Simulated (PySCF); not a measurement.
Here is a job for PySCF.
```python
from pyscf import gto, scf, dft

mol = gto.Mole()
mol.atom = '''
    C    -0.70470769    0.15290527   -0.00584182
    N     0.59555876   -0.02394422    0.04520575
    H    -1.20991710   -0.67535978   -0.60719388
    H    -1.08372149    1.00374464   -0.51480188
    H    -1.11307193    0.28038796    1.09545833
    H     1.07443153   -0.86527483   -0.44675889
    H     1.26632194    0.69117037    0.47046206
'''
mol.basis = '6-31g'
mol.charge = 1
mol.spin = 1
mol.verbose = 4
mol.build()

mf = dft.UKS(mol)
mf.xc = 'tpss'
mf.kernel()
g = mf.nuc_grad_method()
grad = g.kernel()
```

Task: Estimate the <S^2> that TPSS/6-31G, gradient (PySCF) returns for this input.

Result: 0.754

Task: Give the total energy at the level TPSS/6-31G, gradient.

Result: -95.5067 Eh

Task: Predict the HOMO energy from TPSS/6-31G, gradient.

Result: -14.29 eV

These values belong to the state on which the SCF converged, which isn't shown to be the lowest.
